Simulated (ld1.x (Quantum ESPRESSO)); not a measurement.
**Building the RRKJ potential for hydrogen (H) (PBE, scalar-relativistic).**

| Item | Value |
| --- | --- |
| Element | H |
| Generator | ld1.x (Quantum ESPRESSO) 7.5 |
| Type | norm-conserving RRKJ (Kleinman–Bylander form) |
| Functional | PBE |
| Relativity | scalar-relativistic |
| Frozen core | none |
| Valence charge | 1 |
| Reference configuration | 1s1 |
| Partial waves | 1s (bound): rc 1.35 bohr; 2p channel at 0.25 Ry: rc 1.45 bohr |
| Local potential | all-electron potential smoothed inside 1.40 bohr (lloc = -2) |
| Core correction | none |
| rho0 | 0.001 |

All-electron outer shells of the reference configuration (PBE, scalar-relativistic, ld1.x):

```tsv
shell	level (eV)	outermost node (bohr)	outermost maximum (bohr)
1s	-6.49	–	1.03
```

(1) Estimate the cutoffs (Ry, on a coarse ladder) from which the occupation-weighted sum of valence levels, in a spherical-Bessel basis at the reference potential, stays within 10 and 1 mRy of its value at 400 Ry.

(2) What does a ghost test show?

Answers

(1) 80 Ry and 90 Ry.

(2) No extra level below or beside the all-electron valence levels (s, p, d, f tested).

Timing: the run behind this took 0.45 s (wall time) on one thread (processor not recorded).
